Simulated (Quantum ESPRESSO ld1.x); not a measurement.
Results of a calculation; reference values are marked as such.
Problem. These are the eigenvalues of the occupied orbitals of an atom or ion with whole-number occupations (eV). Code: ld1.x of Quantum ESPRESSO 7.5. Model: Dirac Kohn-Sham, relativistic LDA (MacDonald-Vosko exchange, VWN5 correlation), spin-unpolarised, spherical densities, point nucleus.

| orbital | eigenvalue |
|---|---|
| 1s1/2 | -146459.644 |
| 2s1/2 | -29534.431 |
| 2p1/2 | -28596.492 |
| 2p3/2 | -22527.649 |
| 3s1/2 | -8687.598 |
| 3p1/2 | -8267.313 |
| 3p3/2 | -6825.481 |
| 3d3/2 | -6197.612 |
| 3d5/2 | -5920.424 |
| 4s1/2 | -3284.128 |
| 4p1/2 | -3089.982 |
| 4p3/2 | -2683.753 |
| 4d3/2 | -2386.474 |
| 4d5/2 | -2312.809 |
| 4f5/2 | -1921.979 |
| 4f7/2 | -1900.529 |
| 5s1/2 | -1655.267 |

Which element is it, and in what charge state? The configuration may be excited. Open shells, if any, fill j = l - 1/2 first.

Solution. Z = 101, mendelevium, charge +40: Md40+ in [Kr] 4d10 4f14 5s1. The list shows which subshells hold electrons but not how many an open one holds; the 1s level, -5382.3 hartree, gives Z - s = 103.8 by -(Z - s)^2/2, which with screening and relativity narrows Z to a few neighbours, and the depths of the outer levels then fix element, charge and occupations together.

Run time: the run behind this took 0.74 s of wall time on one thread of Intel Xeon at 2.6 GHz. The host was shared with other jobs, which can slow a run.
